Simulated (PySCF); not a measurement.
C4H8NO (SMILES [CH2]N(C)C(C)=O), doublet, geometry from GFN2-xTB.

Input for PySCF:
```python
from pyscf import gto, scf, mcscf, mrpt
import numpy

mol = gto.Mole()
mol.atom = '''
    C     1.661459   -0.800873    0.236157
    N     0.642068    0.083152    0.108631
    C     0.921150    1.495839    0.216738
    C    -0.641903   -0.378943   -0.121688
    C    -1.715224    0.673570   -0.250577
    O    -0.870366   -1.575634   -0.211966
    H     1.432198   -1.842245    0.152619
    H     2.653635   -0.444373    0.414108
    H     0.365959    1.940778    1.044649
    H     0.651662    2.018091   -0.703193
    H     1.984271    1.638898    0.396844
    H    -1.798889    1.265376    0.659214
    H    -2.659556    0.166385   -0.427372
    H    -1.513724    1.342544   -1.085338
'''
mol.basis = '6-31g'
mol.charge = 0
mol.spin = 1
mol.verbose = 4
mol.build()

mf = scf.ROHF(mol)
mf.kernel()
mc = mcscf.CASSCF(mf, 5, 3)
mc.fix_spin_(ss=0.75)
mc.kernel()
occ = numpy.linalg.eigvalsh(mc.fcisolver.make_rdm1(mc.ci, mc.ncas, mc.nelecas))[::-1]
ss = mc.fcisolver.spin_square(mc.ci, mc.ncas, mc.nelecas)[0]
print('natural occupations', occ.round(4), ' <S^2>', round(ss, 4))
e2 = mrpt.NEVPT(mc).kernel()
print('E(NEVPT2) = %.10f' % (mc.e_tot + e2))
```

Q: What does this run give for the SCF-reference Mulliken (on the basis functions themselves) charges in atom order, number of basis functions, nuclear repulsion energy?

A: 
- SCF-reference Mulliken (on the basis functions themselves) charges in atom order = C1 -0.11, N2 -0.81, C3 -0.20, C4 0.75, C5 -0.55, O6 -0.60, H7 0.23, H8 0.17, H9 0.18, H10 0.18, H11 0.19, H12 0.19, H13 0.22, H14 0.19
- number of basis functions = 70
- nuclear repulsion energy = 243.1719 Eh

The charges belong to the state on which the SCF converged, which isn't shown to be the lowest.
